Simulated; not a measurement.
Rn6+, 80 electrons, occupied as [Hg] (the NIST ground configuration).

Method: scalar-relativistic Kohn-Sham, LB94 model potential, spin-unpolarised, spherical densities, finite nucleus; Fermi nuclear charge, rms radius 5.6915 fm; computed with a radial shooting solver on a logarithmic mesh with Libxc functionals.

Energy parts (eV):
part                   energy
kinetic             735835.79
electron-nucleus  -1603187.02
Hartree             238151.05
(The LB94 potential has no energy functional, so no total or exchange-correlation energy is given.)

Orbitals (lengths in bohr, moments of r in powers of bohr; r(max) is where P^2 peaks):
| orbital | occ. | eigenvalue (eV) | <r^4> | <1/r> | r(max) |
|---|---|---|---|---|---|
| 1s | 2 | -98941.94 | 2.768e-07 | 109.4 | 0.009120 |
| 2s | 2 | -18103.50 | 0.00003908 | 25.73 | 0.05337 |
| 2p | 6 | -15375.32 | 0.00003349 | 22.22 | 0.04485 |
| 3s | 2 | -4507.911 | 0.001389 | 9.520 | 0.1507 |
| 3p | 6 | -3736.130 | 0.001583 | 8.518 | 0.1518 |
| 3d | 10 | -2993.828 | 0.001216 | 7.965 | 0.1238 |
| 4s | 2 | -1135.506 | 0.02959 | 4.114 | 0.3376 |
| 4p | 6 | -883.7532 | 0.04003 | 3.672 | 0.3580 |
| 4d | 10 | -605.7813 | 0.05185 | 3.317 | 0.3626 |
| 4f | 14 | -302.5555 | 0.06983 | 2.962 | 0.3204 |
| 5s | 2 | -282.0692 | 0.6068 | 1.810 | 0.7155 |
| 5p | 6 | -207.3613 | 1.028 | 1.556 | 0.7973 |
| 5d | 10 | -124.8824 | 2.450 | 1.243 | 0.9315 |
| 6s | 2 | -95.0989 | 12.97 | 0.7872 | 1.559 |

The highest occupied level is 6s at -95.099 eV. The electron density at the nucleus is 4.098e+06 e/bohr^3 (large components only). The density falls to 0.001 e/bohr^3 at r = 2.95 bohr. Summed over all electrons, <r^2> = 31.51 bohr^2, which gives a Langevin (diamagnetic) susceptibility term of -25 x 10^-6 cm^3/mol.

Cost: the run behind this took 1.6 s on one thread (processor not recorded).
